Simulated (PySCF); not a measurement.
The same groups moved round the core (naphthalene chloro+silyl). Isolated molecules, 0 K electronic values unless said otherwise. Strings in code marks are SMILES.

Level of theory: PySCF with PBE0-D4/def2-TZVP // PBE0-D4/def2-SVP. All candidates: neutral, multiplicity 1. Excitations are Tamm–Dancoff values on a coarser integration grid. The basis has no diffuse functions, so Rydberg states are missing or too high.

```yaml
HOMO: -6.53 eV
S1 excitation (TDA): 4.35 eV
dipole_moment: 1.99 D
```

Task: Say which member has these values.
A. `[SiH3]c1ccc(Cl)c2ccccc12`
B. `[SiH3]c1ccc2cccc(Cl)c2c1`
C. `[SiH3]c1cccc2cc(Cl)ccc12`
D. `[SiH3]c1ccc2ccc(Cl)cc2c1`

Result: B, `[SiH3]c1ccc2cccc(Cl)c2c1`. The others give `[SiH3]c1cccc2cc(Cl)ccc12`: -6.63 eV, 4.33 eV, 1.40 D; `[SiH3]c1ccc(Cl)c2ccccc12`: -6.56 eV, 4.37 eV, 0.71 D; `[SiH3]c1ccc2ccc(Cl)cc2c1`: -6.61 eV, 4.28 eV, 1.39 D
